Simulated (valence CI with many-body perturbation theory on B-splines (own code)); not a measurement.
Forbidden lines of Cf66+

Calculated by relativistic CI+MBPT: four valence electrons over a frozen Dirac-Fock core [Ar] 3d10, a basis of 11 s, 11 p, 9 d, 7 f, 5 g, 2 h, 1 i functions for each j, with the one-electron correlation potential Σ1, the two-electron term Σ2, the three-electron term Σ3, Breit, model QED; selected CI, second order for the rest (own B-spline code, finite nucleus).

No measured spectrum was set against this ion. As an estimate, large intervals hold to a few tenths of a per cent, small ones and those within an open d or f shell to about a per cent.

Lines 1 to 13 of 13 in falling wavelength, among levels below 1440.4 eV, chosen from the decays that carry over 1 % of a level's rate. Wavelengths and rates use the calculated energies. Electric multipoles are in the length gauge, E1 and E2 with the static RPA response of the core. S is in atomic units (e²a₀⁴ for E2 and M2, e²a₀⁶ for E3), for M1 in squared Bohr magnetons. Weak lines are less certain than strong ones. Lines between different terms over intervals too small for the method are left out, as are lines whose strength nearly cancels.

Levels are named by their leading jj configuration (3d3/2^4 stands for four electrons in 3d with j = 3/2), which in mixed levels can hold well under half, so a name can repeat and another be missing.

| λ vac (Å) | Upper | Lower | Type | A (s⁻¹) | S (a.u.) |
| --- | --- | --- | --- | --- | --- |
| 29.00 | (4s^2 4p3/2 4d5/2) J=4 | (4s^2 4p1/2 4d5/2) J=3 | M1 | 3.72e+08 | 3.03e+00 |
| 29.00 | (4s^2 4p3/2 4d5/2) J=4 | (4s^2 4p1/2 4d5/2) J=3 | E2 | 2.43e+07 | 4.00e-03 |
| 28.89 | (4s^2 4p3/2 4d5/2) J=4 | (4s^2 4p1/2 4d5/2) J=2 | E2 | 4.32e+07 | 6.98e-03 |
| 28.49 | (4s^2 4p1/2 4p3/2) J=1 | (4s^2 4p1/2^2) J=0 | M1 | 4.85e+08 | 1.25e+00 |
| 28.17 | (4s^2 4p3/2^2) J=2 | (4s^2 4p1/2 4p3/2) J=2 | M1 | 3.74e+08 | 1.55e+00 |
| 28.17 | (4s^2 4p3/2^2) J=2 | (4s^2 4p1/2 4p3/2) J=2 | E2 | 1.10e+08 | 8.68e-03 |
| 28.09 | (4s^2 4p1/2 4p3/2) J=2 | (4s^2 4p1/2^2) J=0 | E2 | 6.18e+07 | 4.83e-03 |
| 27.78 | (4s^2 4p3/2^2) J=2 | (4s^2 4p1/2 4p3/2) J=1 | M1 | 3.78e+08 | 1.50e+00 |
| 27.78 | (4s^2 4p3/2^2) J=2 | (4s^2 4p1/2 4p3/2) J=1 | E2 | 4.85e+07 | 3.58e-03 |
| 27.32 | (4s^2 4p3/2^2) J=0 | (4s^2 4p1/2 4p3/2) J=2 | E2 | 1.78e+08 | 2.42e-03 |
| 26.96 | (4s^2 4p3/2^2) J=0 | (4s^2 4p1/2 4p3/2) J=1 | M1 | 8.10e+08 | 5.89e-01 |
| 14.74 | (4s 4p1/2 4p3/2 4d3/2) J=4 | (4s^2 4p1/2 4p3/2) J=2 | E2 | 1.31e+09 | 7.32e-03 |
| 14.60 | (4s 4p1/2^2 4d3/2) J=2 | (4s^2 4p1/2^2) J=0 | E2 | 1.52e+09 | 4.49e-03 |

Timing: the run behind this needed 3.1 min (wall time) on one thread of Arm Neoverse V2. The host was shared with other jobs, which can slow a run.
